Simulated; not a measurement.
The oxygen ion O1.75+, configuration [He] 2s2 2p(up 2, down 0.25) (fractional occupations, a model configuration). Calculated with a radial shooting solver on a logarithmic mesh with Libxc functionals: scalar-relativistic Kohn-Sham, r2SCAN, spin-polarised, spherical densities, finite nucleus; meta-GGA in the generalised Kohn-Sham scheme; Fermi nuclear charge, rms radius 2.6991 fm.

Normalised radial functions P(r) = r R(r), r in bohr:

```
   r/bohr * 1s up, o 2p down (the largest magnitude, 2.01, reaches the edge; | marks zero, & curves that meet)
 0.006275 o      *
 0.007726 o        *
 0.009437 o         *
  0.01162 o            *
  0.01419 o              *
  0.01747 o                 *
  0.02134 o                    *
  0.02628 o                        *
  0.03209 o                            *
  0.03951 |o                                *
  0.04826 |o                                     *
  0.05942 |o                                          *
  0.07258 | o                                             *
  0.08936 |  o                                                *
   0.1091 |   o                                                 *
   0.1344 |    o                                                 *
   0.1641 |      o                                             *
   0.2021 |        o                                       *
   0.2468 |           o                              *
   0.3039 |              o                  *
   0.3712 |                 o       *
    0.457 |                *   o
   0.5626 |         *             o
   0.6872 |    *                   o
   0.8461 | *                      o
    1.033 |*                      o
    1.272 *                   o
    1.554 *               o
    1.913 *          o
    2.337 *      o
    2.877 *   o
    3.514 * o
```

1s up: eigenvalue -557.40 eV, 0 radial nodes, <r> = 0.199 bohr, 90 % of the charge inside 0.357 bohr. 2p down: eigenvalue -35.047 eV, 0 radial nodes, <r> = 1.06 bohr, 90 % of the charge inside 1.77 bohr.

Timing: the calculation behind this needed 0.22 s (wall time) on one thread (processor not recorded).
